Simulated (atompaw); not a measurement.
## Pseudopotential generation for W (Z = 74): PAW (atompaw), PBE, scalar-relativistic.

```
Element                 : W
Generator               : atompaw 4.2.0.5
Type                    : PAW
Functional              : PBE
Relativity              : scalar-relativistic
Frozen core             : [Kr] 4d10 4f14
Valence charge          : 14
Reference configuration : 5s2 5p6 5d4 6s1 6p0 (charge +1)
Partial waves           : 5s (bound): rc 1.60 bohr; 6s (bound): rc 1.95 bohr; 5p (bound): rc 1.95 bohr; 6p (bound, empty): rc 3.00 bohr; 5d (bound): rc 3.00 bohr; 5d channel at 0.25 Ry: rc 3.00 bohr
Local potential         : troulliermartins scheme with l = 3 at 0 Ry, radius 2.40 bohr
Core correction         : smooth core density matched at 1.50 bohr
Augmentation charge     : sinc compensation charge, radius 2.75 bohr; PAW radius 3.00 bohr; waves and projectors: modrrkj vanderbiltortho
```

All-electron outer shells of the reference configuration (PBE, scalar-relativistic, ld1.x):

```tsv
shell	level (eV)	outermost node (bohr)	outermost maximum (bohr)
5s	-86.56	0.53	0.96
5p	-50.72	0.57	1.09
4f	-40.69	–	0.43
6s	-12.18	1.28	2.58
5d	-11.73	0.63	1.49
6p	-6.81	1.52	3.35
```

Does the generator finish with these settings?

No. atompaw 4.2.0.5 stopped with "atompaw: The overlap operator has at least one negative eigenvalue!": the overlap operator built from these waves and projectors is not positive definite.

Cost: the atompaw run behind this lasted 19 s of wall time on one thread (processor not recorded).
